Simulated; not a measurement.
The numbers below are computed, except where a source is named.
All-electron atom: the calcium ion Ca4+ in [Ne] 3s2 3p4. Level of theory: Dirac Kohn-Sham, exchange-only B88, spin-unpolarised, spherical densities, finite nucleus; open shells are shared between the two j in proportion to 2j + 1; Fermi nuclear charge, rms radius 3.4776 fm (a radial shooting solver on a logarithmic mesh with Libxc functionals).

Spin-orbit splittings of the eigenvalues, e(l+1/2) - e(l-1/2), with zeta = 2 splitting/(2l+1) and mean radii in bohr:

shell  occ.  splitting (eV)  zeta (eV)  <r> j=l-1/2  <r> j=l+1/2
2p        6           3.711      2.474       0.3252       0.3278
3p        4          0.4656     0.3104        1.158        1.164

Timing: the calculation behind this took 0.07 s on one thread (processor not recorded).
